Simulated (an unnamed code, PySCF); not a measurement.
Species: SeCl2, charge 0, multiplicity 3. 
Geometry from a B3LYP-D3(BJ)/def2-TZVP (unnamed code) optimisation:
```
Se
Cl 1 2.2827
Cl 1 2.2827 2 151.67
```
Charge 0, spin multiplicity 3.

Total electronic energies in hartree. Conventions: valence correlation only, UHF/UKS for unpaired electrons, spin-orbit terms neglected. The frozen core is the preceding noble-gas configuration, with the filled d and f shells of earlier blocks. No relativistic terms. CBS marks a two-point X^-3 extrapolation of the correlation energy; Hartree-Fock from the larger set. The bracket is a focal-point correction in the basis named.

| level | program | energy (Eh) |
|---|---|---|
| HF/6-31G | unnamed code | (withheld) |
| HF/6-31G* | unnamed code | -3318.46087 |
| HF/def2-SVPD | unnamed code | -3318.23016 |
| HF-D3(BJ)/def2-TZVPD | PySCF + dftd3 | (withheld) |
| RI-HF/def2-TZVPP | unnamed code | -3318.83066 |
| r2SCAN/def2-TZVPD | unnamed code | -3321.88809 |
| PBE0/def2-SVP | unnamed code | -3320.74843 |
| r2SCAN0/def2-TZVPD | unnamed code | -3321.86312 |
| MN15-D3(BJ)/def2-TZVPD | PySCF + dftd3 | -3322.07571 |
| CAM-B3LYP-D3(BJ)/def2-TZVPD | unnamed code + dftd3 | (withheld) |
| LC-wPBE-D3(BJ)/def2-TZVPD | unnamed code + dftd3 | -3321.35704 |
| SCS-MP2/def2-SVPD | unnamed code | -3318.61655 |
| CCSD/def2-SVPD | unnamed code | -3318.66694 |
| CCSD/def2-TZVPPD | unnamed code | -3319.39412 |
| RI-MP2/CBS(def2-TZVPPD,def2-QZVPPD)+[CCSD(T)-MP2]/def2-TZVPPD | unnamed code | -3319.5822 |

### Question
What belongs in the gaps?

### Answer

- HF/6-31G, energy (Eh): -3318.35986
- HF-D3(BJ)/def2-TZVPD, energy (Eh): -3318.85858
- CAM-B3LYP-D3(BJ)/def2-TZVPD, energy (Eh): -3322.10130
